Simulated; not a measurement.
One composition, many first guesses: [MgH2(CH3)]−. Multiplicity 1 throughout.

The numbers are results of PBE-D3(BJ)/def2-TZVPD, restricted, not measurements.

```
                               start  first stationary point                                                              final structure  point group  ΔE (kcal/mol)
-  ---------------------------------  ----------------------  ---------------------------------------------------------------------------  -----------  -------------
A  pyramidal, angles summing to 284°       very flat minimum                                                  same bonds, trigonal planar           C1            0.0
B                T-shaped, trans H/H       very flat minimum                                                  same bonds, trigonal planar           Cs            0.0
C                    trigonal planar       very flat minimum                                                  same bonds, trigonal planar           Cs            0.0
D                T-shaped, trans C/H    not proven a minimum                                                  same bonds, trigonal planar           Cs            0.0
```

ΔE is the electronic energy of the final structure above the lowest one found. All four starts reach the same trigonal planar anion, apart from the turn of its almost freely rotating methyl group. The lowest wavenumbers (A 5.4, B 9.8i, C 4.5, D 11.8i cm⁻¹) are within numerical noise of zero and cannot tell a minimum from a saddle along that rotation, so D's label marks no real difference from the others. Bonds are judged by distance (1.2 times the sum of covalent radii, 1.32 for bridging hydrogen, 1.5 where pieces are held stiffly; atoms across a flat four-ring of two O, N, S or halogen bridges, and doubly bridged s-block atoms, are not joined). These are local relaxations, not a global search.
